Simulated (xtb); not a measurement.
xtb input (GFN-FF):

```bash
xtb mol.xyz --gfnff --opt tight --chrg 0 --uhf 0
```
mol.xyz:
```
3

Ge    -0.00794673     0.00413188     0.72662065
Cl     1.09912663     1.29182120    -0.67930737
Cl    -1.08416808    -1.29959887    -0.68844914
```

Output:

```
-----------------------------------------------------------
     |                   =====================                   |
     |                           x T B                           |
     |                   =====================                   |
     |                         S. Grimme                         |
     |          Mulliken Center for Theoretical Chemistry        |
     |                    University of Bonn                     |
      -----------------------------------------------------------

   xtb is free software: you can redistribute it and/or modify it under
   the terms of the GNU Lesser General Public License as published by
   the Free Software Foundation, either version 3 of the License, or
   (at your option) any later version.

   xtb is distributed in the hope that it will be useful,
   but WITHOUT ANY WARRANTY; without even the implied warranty of
   MERCHANTABILITY or FITNESS FOR A PARTICULAR PURPOSE.  See the
   GNU Lesser General Public License for more details.

   Cite this work as:
   * C. Bannwarth, E. Caldeweyher, S. Ehlert, A. Hansen, P. Pracht,
     J. Seibert, S. Spicher, S. Grimme, WIREs Comput. Mol. Sci., 2020, 11,
     e01493. DOI: 10.1002/wcms.1493

   for GFN2-xTB:
   * C. Bannwarth, S. Ehlert and S. Grimme., J. Chem. Theory Comput., 2019,
     15, 1652-1671. DOI: 10.1021/acs.jctc.8b01176
   for GFN1-xTB:
   * S. Grimme, C. Bannwarth, P. Shushkov, J. Chem. Theory Comput., 2017,
     13, 1989-2009. DOI: 10.1021/acs.jctc.7b00118
   for GFN0-xTB:
   * P. Pracht, E. Caldeweyher, S. Ehlert, S. Grimme, ChemRxiv, 2019, preprint.
     DOI: 10.26434/chemrxiv.8326202.v1
   for GFN-FF:
   * S. Spicher and S. Grimme, Angew. Chem. Int. Ed., 2020, 59, 15665-15673.
     DOI: 10.1002/anie.202004239

   for ALPB and GBSA implicit solvation:
   * S. Ehlert, M. Stahn, S. Spicher, S. Grimme, J. Chem. Theory Comput.,
     2021, 17, 4250-4261. DOI: 10.1021/acs.jctc.1c00471

   for ddCOSMO and CPCM-X implicit solvation:
   * M. Stahn, S. Ehlert, S. Grimme, J. Phys. Chem. A,
     2023, XX, XXXX-XXXX. DOI: 10.1021/acs.jpca.3c04382

   for DFT-D4:
   * E. Caldeweyher, C. Bannwarth and S. Grimme, J. Chem. Phys., 2017,
     147, 034112. DOI: 10.1063/1.4993215
   * E. Caldeweyher, S. Ehlert, A. Hansen, H. Neugebauer, S. Spicher,
     C. Bannwarth and S. Grimme, J. Chem. Phys., 2019, 150, 154122.
     DOI: 10.1063/1.5090222
   * E. Caldeweyher, J.-M. Mewes, S. Ehlert and S. Grimme, Phys. Chem. Chem. Phys.
     2020, 22, 8499-8512. DOI: 10.1039/D0CP00502A

   for sTDA-xTB:
   * S. Grimme and C. Bannwarth, J. Chem. Phys., 2016, 145, 054103.
     DOI: 10.1063/1.4959605

   in the mass-spec context:
   * V. Asgeirsson, C. Bauer and S. Grimme, Chem. Sci., 2017, 8, 4879.
[...]
     iter. time                 ...        0 min,  0.000 sec
 * total energy  :    -0.1015150 Eh     change       -0.9266325E-08 Eh
   gradient norm :     0.0000325 Eh/α   predicted    -0.1131704E-07 (  22.13%)
   displ. norm   :     0.0001863 α      lambda       -0.5962315E-08
   maximum displ.:     0.0001374 α      in ANC's #1, #2, #3, ...

   *** GEOMETRY OPTIMIZATION CONVERGED AFTER 7 ITERATIONS ***

------------------------------------------------------------------------
 total energy gain   :        -0.0035265 Eh       -2.2129 kcal/mol
 total RMSD          :         0.2442020 a0        0.1292 Å
 total power (kW/mol):        -1.3226708 (step)-7707.8913 (real)
------------------------------------------------------------------------

 ANCopt (total)                0 d,  0 h,  0 min,  0.001 sec
 optimizer setup                ...        0 min,  0.000 sec (  9.561%)
 model hessian                  ...        0 min,  0.000 sec ( 14.989%)
 ANC generation                 ...        0 min,  0.000 sec ( 16.257%)
 coordinate transformation      ...        0 min,  0.000 sec (  2.256%)
 single point calculation       ...        0 min,  0.000 sec ( 12.802%)
 optimization log               ...        0 min,  0.000 sec ( 11.551%)
 hessian update                 ...        0 min,  0.000 sec (  1.072%)
 rational function              ...        0 min,  0.000 sec ( 14.165%)

================
 final structure:
================
3
 xtb: 6.7.1 (edcfbbe)
Ge          -0.00836455237314        0.00434912905062        0.76482501460352
Cl           0.99961405482599        1.17335005669524       -0.69882709928919
Cl          -0.98423768245285       -1.18134497574585       -0.70713377531433

 Bond Distances (Angstroems)
 ---------------------------
Ge1-Cl2=2.1272       Ge1-Cl3=2.1272       Cl2-Ge1=2.1272       Cl3-Ge1=2.1272
 Ge Cl Rav=2.1272 sigma=0.0000  Rmin=2.1272  Rmax=2.1272     2

 selected bond angles (degree)
 --------------------
Cl3-Ge1-Cl2= 92.73

 selected dihedral angles (degree)
 ---------------------------------

           -------------------------------------------------
          |                Final Singlepoint                |
           -------------------------------------------------
         :::::::::::::::::::::::::::::::::::::::::::::::::::::
         ::                     SUMMARY                     ::
         :::::::::::::::::::::::::::::::::::::::::::::::::::::
         :: total energy              -0.101514968494 Eh    ::
         :: gradient norm              0.000032511263 Eh/a0 ::
         ::.................................................::
         :: bond energy               -0.093883872537 Eh    ::
         :: angle energy               0.000148009319 Eh    ::
         :: torsion energy             0.000000000000 Eh    ::
         :: repulsion energy           0.013686586361 Eh    ::
         :: electrostat energy        -0.019874955268 Eh    ::
         :: dispersion energy         -0.001590736369 Eh    ::
         :: HB energy                  0.000000000000 Eh    ::
         :: XB energy                  0.000000000000 Eh    ::
         :: bonded atm energy          0.000000000000 Eh    ::
         :: external energy            0.000000000000 Eh    ::
         :: add. restraining           0.000000000000 Eh    ::
         :: total charge               0.000000000000 e     ::
         :::::::::::::::::::::::::::::::::::::::::::::::::::::

           -------------------------------------------------
          |                Property Printout                |
           -------------------------------------------------

molecular dipole:
                 x           y           z       tot (Debye)
 q only:       -0.009       0.005       0.803       2.040
           -------------------------------------------------
          |                Geometry Summary                 |
           -------------------------------------------------

      molecular mass/u    :      143.5334253
   center of mass at/Å    :       -0.0004345       0.0002259       0.0397254
  moments of inertia/u·Å² :        0.7730964E+02   0.1680527E+03   0.2453624E+03
rotational constants/cm⁻¹ :        0.2180534E+00   0.1003116E+00   0.6870505E-01

 * 2 selected distances

     #   Z          #   Z                                           value/Å
     1  32 Ge       2  17 Cl                                      2.1271724 (min)
     1  32 Ge       3  17 Cl                                      2.1271724 (max)

 * 1 distinct bonds (by element types)

   Z      Z             #   av. dist./Å        max./Å        min./Å
  17 Cl  32 Ge          2     2.1271724     2.1271724     2.1271724

optimized geometry written to: xtbopt.xyz

           -------------------------------------------------
          | TOTAL ENERGY               -0.101514968494 Eh   |
          | GRADIENT NORM               0.000032511263 Eh/α |
           -------------------------------------------------
########################################################################
[WARNING] Runtime exception occurred
-1- gfnff_setup: Could not read topology file.
########################################################################

------------------------------------------------------------------------
------------------------------------------------------------------------
 total:
 SCF:
 ANC optimizer:
Note: The following floating-point exceptions are signalling: IEEE_UNDERFLOW_FLAG IEEE_DENORMAL
normal termination of xtb
```
